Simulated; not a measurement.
Kinetic energies: the exact non-interacting value of the Kohn-Sham orbitals and orbital-free approximations, as 100 (|E| - |E exact|)/|E exact|, negative where the magnitude is too small. Species: Ac2+ [Rn] 7s1; Sn2+ [Kr] 4d10 5s2. Calculated with a radial shooting solver on a logarithmic mesh with Libxc functionals: non-relativistic Kohn-Sham, exchange-only PBE, spin-polarised, spherical densities, point nucleus. Every spin shell is full or empty, so the densities are truly spherical. Functionals are evaluated on that one density, not self-consistently.

\begin{tabular}{lrr}
functional & Ac2+ & Sn2+ \\ \hline
exact (hartree) & 23720.0 & 6021.49 \\
Thomas-Fermi & -4.45 & -5.29 \\
TF + vW/9 & -0.65 & -0.67 \\
TF + vW/5 & +2.39 & +3.02 \\
APBEK & +0.06 & +0.13 \\
revAPBEK & +0.19 & +0.31 \\
Perdew 92 & -0.64 & -0.66 \\
PG1 & +11.91 & +15.08 \\
Ernzerhof & -0.45 & -0.39 \\
\end{tabular}

Of two timed runs behind this, the shorter needed 0.17 s of wall time and the longer 0.26 s, on one thread (processor not recorded).
